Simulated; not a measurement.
One start relaxed at several levels (unnamed code in def2-TZVP; PBE unrestricted, r2SCAN unrestricted, B3LYP (VWN5) unrestricted, PBE0 unrestricted): GeF4, multiplicity 1.

```xyz
5

F      1.2835    -1.0708    -0.0853
Ge    -0.0131    -0.0291     0.0356
F      0.5923     1.5668    -0.0253
F     -1.0112    -0.1938    -1.3178
F     -0.8514    -0.2731     1.3928
```
Charge 0, spin multiplicity 1.

Bonds are judged by distance (1.2 times the sum of covalent radii, 1.32 for bridging hydrogen, 1.5 where pieces are held stiffly; atoms across a flat four-ring of two O, N, S or halogen bridges, and doubly bridged s-block atoms, are not joined).

```csv
level,first stationary point,lowering from it (kcal/mol),final structure,point group,F–Ge bonds (Å),lowest mode (cm⁻¹),"rough cost (core-s, shared machine)"
PBE,minimum,0.0,"same bonds, tetrahedral",Td,1.717,186,100
r2SCAN,minimum,0.0,"same bonds, tetrahedral",Td,1.694,196,200
B3LYP (VWN5),minimum,0.0,"same bonds, tetrahedral",Td,1.702,196,200
PBE0,minimum,0.0,"same bonds, tetrahedral",Td,(withheld),(withheld),200
```

**Question.** Estimate the withheld PBE0 entries.

**Answer.** 
- PBE0, F–Ge bonds (Å): 1.692
- PBE0, lowest mode (cm⁻¹): 198

No other multiplicity that converged ends lower. At the end point <S²> = 0.00.
